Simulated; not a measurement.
Reactions of Cl3GeHS (`[SH][Ge]([Cl])([Cl])[Cl]`).

Calculated with an electronic-structure code (gas phase, PBE0-D4/def2-TZVP geometries, no zero-point term in ΔE). CCSD(T)/CBS is the MP2 limit (def2-TZVPP, def2-QZVPP) plus CCSD(T) − MP2 in def2-TZVPP, frozen cores. This one scheme is used for every species. DFT in def2-TZVPP. For Ge outer-core shells are correlated without core-valence functions, which leaves a few kJ/mol of doubt a bond. Scalar relativity is left out up to krypton. One conformer a species, not always the lowest.

| reaction | PBE0-D4 (kJ/mol) | ωB97X-V (kJ/mol) | r2SCAN-D4 (kJ/mol) |
| --- | --- | --- | --- |
| `[SH][Ge]([Cl])([Cl])[Cl]` + NH₃ → `[NH2][Ge]([Cl])([Cl])[Cl]` + H₂S | 33 | 24 | 30 |
| `[SH][Ge]([Cl])([Cl])[Cl]` + `CCNC` → `CC[N](C)[Ge]([Cl])([Cl])[Cl]` + H₂S | 29 | 21 | 27 |
| `[SH][Ge]([Cl])([Cl])[Cl]` + `NB[SiH2][SiH3]` → `[NH2][Ge]([Cl])([Cl])[Cl]` + `[SiH3][SiH2]BS` | 69 | 66 | 66 |
| `[SH][Ge]([Cl])([Cl])[Cl]` + `CC(C)N` → `CC(C)[NH][Ge]([Cl])([Cl])[Cl]` + H₂S | 25 | 18 | 24 |

(1) Give the CCSD(T)/CBS values in the same order. (Estimate.)

Largest T1 diagnostic: 0.016, for `[SiH3][SiH2]BS`.

## Answers

(1) Computed: 27, 17, 64, 16 kJ/mol.

Wall-clock times of runs on species here: PBE0-D4/def2-TZVP vibrational analysis (8 runs), 2.9 s to 6.7 min each. They ran on 2 to 5 threads of various AMD EPYC and Arm Neoverse processors (where recorded), plus one NVIDIA H100 GPU for 2 of the runs. Some shared hosts and GPUs; development build.
